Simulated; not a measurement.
The numbers below are computed, except where a source is named.
All-electron atom: Bk+ in [Rn] 5f9 7s1 (the NIST ground configuration).

Level of theory: Dirac Kohn-Sham, PBE, spin-unpolarised, spherical densities, point nucleus; open shells are shared between the two j in proportion to 2j + 1; speed of light set to 1370.36 atomic units (10 times the physical value, a model run) (a radial shooting solver on a logarithmic mesh with Libxc functionals).

Energy parts (eV):
| part | energy |
|---|---|
| total | -792606.98 |
| kinetic | 793731.76 |
| electron-nucleus | -1881351.07 |
| Hartree | 307946.50 |
| exchange-correlation | -12934.17 |

Orbitals (lengths in bohr, moments of r in powers of bohr; r(90%) holds 90 % of the orbital's charge):
[
 {"orbital": "1s1/2", "occ.": "2", "eigenvalue (eV)": "-112282.1", "<r^2>": "0.0003234", "r(90%)": "0.0276"},
 {"orbital": "2s1/2", "occ.": "2", "eigenvalue (eV)": "-19700.02", "<r^2>": "0.004944", "r(90%)": "0.0994"},
 {"orbital": "2p1/2", "occ.": "2", "eigenvalue (eV)": "-19094.51", "<r^2>": "0.003623", "r(90%)": "0.0882"},
 {"orbital": "2p3/2", "occ.": "4", "eigenvalue (eV)": "-19060.10", "<r^2>": "0.003634", "r(90%)": "0.0883"},
 {"orbital": "3s1/2", "occ.": "2", "eigenvalue (eV)": "-5051.776", "<r^2>": "0.02957", "r(90%)": "0.234"},
 {"orbital": "3p1/2", "occ.": "2", "eigenvalue (eV)": "-4752.278", "<r^2>": "0.02689", "r(90%)": "0.227"},
 {"orbital": "3p3/2", "occ.": "4", "eigenvalue (eV)": "-4744.413", "<r^2>": "0.02695", "r(90%)": "0.227"},
 {"orbital": "3d3/2", "occ.": "4", "eigenvalue (eV)": "-4185.610", "<r^2>": "0.02028", "r(90%)": "0.203"},
 {"orbital": "3d5/2", "occ.": "6", "eigenvalue (eV)": "-4183.402", "<r^2>": "0.02030", "r(90%)": "0.203"},
 {"orbital": "4s1/2", "occ.": "2", "eigenvalue (eV)": "-1310.315", "<r^2>": "0.1304", "r(90%)": "0.484"},
 {"orbital": "4p1/2", "occ.": "2", "eigenvalue (eV)": "-1169.413", "<r^2>": "0.1301", "r(90%)": "0.487"},
 {"orbital": "4p3/2", "occ.": "4", "eigenvalue (eV)": "-1167.331", "<r^2>": "0.1304", "r(90%)": "0.487"},
 {"orbital": "4d3/2", "occ.": "4", "eigenvalue (eV)": "-904.2494", "<r^2>": "0.1276", "r(90%)": "0.491"},
 {"orbital": "4d5/2", "occ.": "6", "eigenvalue (eV)": "-903.7124", "<r^2>": "0.1277", "r(90%)": "0.491"},
 {"orbital": "4f5/2", "occ.": "6", "eigenvalue (eV)": "-537.2259", "<r^2>": "0.1163", "r(90%)": "0.485"},
 {"orbital": "4f7/2", "occ.": "8", "eigenvalue (eV)": "-537.0631", "<r^2>": "0.1164", "r(90%)": "0.485"},
 {"orbital": "5s1/2", "occ.": "2", "eigenvalue (eV)": "-288.1087", "<r^2>": "0.5365", "r(90%)": "0.975"},
 {"orbital": "5p1/2", "occ.": "2", "eigenvalue (eV)": "-231.6945", "<r^2>": "0.5803", "r(90%)": "1.02"},
 {"orbital": "5p3/2", "occ.": "4", "eigenvalue (eV)": "-231.1765", "<r^2>": "0.5814", "r(90%)": "1.02"},
 {"orbital": "5d3/2", "occ.": "4", "eigenvalue (eV)": "-131.7319", "<r^2>": "0.7100", "r(90%)": "1.15"},
 {"orbital": "5d5/2", "occ.": "6", "eigenvalue (eV)": "-131.6196", "<r^2>": "0.7105", "r(90%)": "1.15"},
 {"orbital": "6s1/2", "occ.": "2", "eigenvalue (eV)": "-43.1128", "<r^2>": "2.793", "r(90%)": "2.25"},
 {"orbital": "6p1/2", "occ.": "2", "eigenvalue (eV)": "-27.9066", "<r^2>": "3.610", "r(90%)": "2.59"},
 {"orbital": "6p3/2", "occ.": "4", "eigenvalue (eV)": "-27.8326", "<r^2>": "3.619", "r(90%)": "2.60"},
 {"orbital": "5f5/2", "occ.": "3.85714", "eigenvalue (eV)": "-16.9343", "<r^2>": "1.529", "r(90%)": "1.78"},
 {"orbital": "5f7/2", "occ.": "5.14286", "eigenvalue (eV)": "-16.9167", "<r^2>": "1.530", "r(90%)": "1.78"},
 {"orbital": "7s1/2", "occ.": "1", "eigenvalue (eV)": "-7.7218", "<r^2>": "20.30", "r(90%)": "6.14"}
]

The highest occupied level is 7s1/2 at -7.722 eV. The density falls to 0.001 e/bohr^3 at r = 4.65 bohr.

Run time: the calculation behind this took 0.17 s on one thread (processor not recorded).
